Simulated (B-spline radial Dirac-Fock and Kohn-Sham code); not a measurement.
# X-ray lines that fill the M3 vacancy in Pa²⁺

System: Pa²⁺ in the configuration [Rn] 5f2 6d1.

Input file task.json (cfg lists n, l and occupation; rrms is the nuclear radius in fm):

```json
{"items": [{
  "Z": 91,
  "q": 2,
  "cfg": [[1, 0, 2], [2, 0, 2], [2, 1, 6], [3, 0, 2], [3, 1, 6], [3, 2, 10], [4, 0, 2], [4, 1, 6], [4, 2, 10], [4, 3, 14], [5, 0, 2], [5, 1, 6], [5, 2, 10], [5, 3, 2], [6, 0, 2], [6, 1, 6], [6, 2, 1]],
  "A": 231,
  "rrms": 5.6995,
  "do": ["binding", "quiet", "decay"],
  "holes": ["K", "L1", "L2", "L3", "M1", "M2", "M3", "M4", "M5", "N1", "N2", "N3", "N4", "N5", "N6", "N7"]
}]}
```

Command: `python xray_run.py task.json out`

Method: a relativistic independent-particle model: LDA orbitals of the hole state, radiative multipoles to third order, Auger rates from the Coulomb interaction with a continuum orbital, Dirac-Fock energies. Computed with an atomic code on a B-spline grid.

| line | multipole | energy (eV) | width (meV) | share (%) |
| --- | --- | --- | --- | --- |
| M3-M4 | E1 | 570.3 | 0.158 | 0.121 |
| M3-M5 | E1 | 737.4 | 3.27 | 2.50 |
| M3-N1 | E1 | 2788.9 | 19.8 | 15.2 |
| M3-N2 | E2 | 2951.5 | 0.0663 | 0.0508 |
| M3-N3 | E2 | 3168.6 | 0.0558 | 0.0427 |
| M3-N4 | E1 | 3429.0 | 9.61 | 7.36 |
| Mγ (M3-N5) | E1 | 3469.0 | 72.4 | 55.5 |
| M3-N6 | E2 | 3813.1 | 0.170 | 0.130 |
| M3-N7 | E2 | 3823.0 | 1.01 | 0.772 |
| M3-O1 | E1 | 3868.0 | 5.00 | 3.83 |
| M3-O4 | E1 | 4080.2 | 2.03 | 1.56 |
| M3-O5 | E1 | 4087.6 | 15.6 | 12.0 |
| M3-P1 | E1 | 4133.0 | 1.04 | 0.795 |
| M3-P4 | E1 | 4182.3 | 0.0230 | 0.0176 |
| M3-P5 | E1 | 4182.7 | 0.177 | 0.135 |

The listed lines hold 100.0 % of the radiative rate. The radiative width is 0.131 eV in the length form and 0.130 eV in the velocity form; the two differ because the transition energies are not eigenvalue differences of the potential that gave the orbitals.
